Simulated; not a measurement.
Relaxation path of C2H9FSi2 (intended: SMILES C[C@H](F)[SiH2][SiH3]) (positions of C2 and Si4 exchanged). Calculation: PBE-D3(BJ)/def2-TZVP, restricted.

```xyz
14

C      1.4524     1.0760    -0.2902
C     -0.1845    -1.1744     0.1039
F      2.1862    -0.6266     1.1945
Si     1.0607     0.0571     0.7732
Si    -2.1115    -0.1456    -0.3671
H      0.5652     1.6610    -0.6126
H      2.2024     1.7798     0.1283
H      1.8970     0.5662    -1.1715
H      0.6120     0.5817     1.6429
H      0.3491    -1.8058    -1.1120
H     -0.4331    -2.2081     1.1194
H     -2.6234     0.5062     0.8473
H     -3.0887    -1.1339    -0.8469
H     -1.8838     0.8663    -1.4091
```
Charge 0, spin multiplicity 1.

Energy above the end point at the optimiser's evaluations (trial steps that it rejected included):

```
evaluation  kcal/mol
----------  --------
1             202.20
2              65.42
3              14.50
4               1.00
5               0.10
6               0.06
7               0.04
8               0.01
9               0.01
10              0.01
11              0.01
12              0.00
13              0.00
14              0.00
15              0.00
16              0.00
17              0.00
```

Distances along the way (Å):

```json
[
 {"evaluation": "1", "C1–C2": "2.81", "C2–F3": "2.67", "C2–H9": "2.47", "Si4–Si5": "3.38"},
 {"evaluation": "4", "C1–C2": "3.10", "C2–F3": "2.85", "C2–H9": "2.74", "Si4–Si5": "3.12"},
 {"evaluation": "7", "C1–C2": "3.11", "C2–F3": "2.84", "C2–H9": "2.76", "Si4–Si5": "3.15"},
 {"evaluation": "10", "C1–C2": "3.11", "C2–F3": "2.84", "C2–H9": "2.76", "Si4–Si5": "3.16"},
 {"evaluation": "13", "C1–C2": "3.11", "C2–F3": "2.84", "C2–H9": "2.76", "Si4–Si5": "3.16"},
 {"evaluation": "17", "C1–C2": "3.11", "C2–F3": "2.84", "C2–H9": "2.76", "Si4–Si5": "3.16"}
]
```

Outcome: it rearranges, SMILES C[Si@H](F)C[SiH3]; minimum (C1). The intended structure (SMILES C[C@H](F)[SiH2][SiH3]) lies 62.6 kcal/mol higher at this level.
